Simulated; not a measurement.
Reactions of FGeH3S, SMILES `[F][GeH2][SH]`.

Computed with an electronic-structure code on PBE0-D4/def2-TZVP structures; ΔE is electronic, products minus reactants. CCSD(T)/CBS is the MP2 limit (def2-TZVPP, def2-QZVPP) plus CCSD(T) − MP2 in def2-TZVPP, frozen cores. This one scheme is used for every species. Functionals use def2-TZVPP. Elements past krypton have def2 core potentials. For Ge, Mg, Sb, Sn outer-core shells are correlated without core-valence functions, which leaves a few kJ/mol of doubt a bond. Scalar relativity is left out up to krypton. Each species was taken in one conformer, which may not be the lowest.

| reaction | ωB97M-V (kJ/mol) | PBE-D4 (kJ/mol) | CCSD(T)/CBS(def2) (kJ/mol) |
| --- | --- | --- | --- |
| `[F][GeH2][SH]` + `C=C[CH2][SnH3]` → `C=C[CH2][GeH2][F]` + `[SH][SnH3]` | -18 | -14 | -19 |
| `[F][GeH2][SH]` + `BC(=C)[O][GeH3]` → `[F][GeH2][O][GeH3]` + `BC(=C)S` | -20 | -10 | -28 |
| `[F][GeH2][SH]` + `C[SiH2][SiH2]O` → `O[SiH2][GeH2][SH]` + `C[SiH2]F` | -94 | -80 | -97 |
| `[F][GeH2][SH]` + `OB(S)[SiH2]Cl` → `[F][GeH2][SiH2]Cl` + `OB(S)S` | -31 | -32 | -31 |
| `[F][GeH2][SH]` + `C[O][Zn][O]C` → `C[O][GeH2][SH]` + `C[O][Zn][F]` | -13 | -10 | -18 |
| `[F][GeH2][SH]` + `BF` → `F[BH][GeH2][F]` + H₂S | 73 | 66 | 72 |
| `[F][GeH2][SH]` + `C[O][Mg][OH]` → `[OH][GeH]([F])[SH]` + `C[O][MgH]` | 64 | 61 | 74 |
| `[F][GeH2][SH]` + HCl → `[SH][GeH2][Cl]` + H–F | -11 | -14 | -16 |
| `[F][GeH2][SH]` + `C[O][SbH][CH](C)C` → `C[O][GeH]([F])[SH]` + `C[CH](C)[SbH2]` | -41 | -34 | -37 |
| `[F][GeH2][SH]` + `C[Si](F)(F)C#N` → `N#[C][GeH2][SH]` + `C[Si](F)(F)F` | -80 | -72 | -86 |

Largest T1 diagnostic: 0.017, for `C[O][Zn][F]`.

Wall times of runs on species here (2 to 17 atoms): PBE-D4/def2-TZVPP single point (31 runs), 0.2 to 8 s each on 2 to 4 threads, plus one NVIDIA H100 GPU for one of the runs; PBE0-D4/def2-TZVP vibrational analysis (22 runs), 1.2 s to 13 min each on 2 to 4 threads. They ran on various AMD EPYC, Arm Neoverse and Intel Xeon processors (where recorded). Some hosts and some GPUs were shared, and the program was a development build.
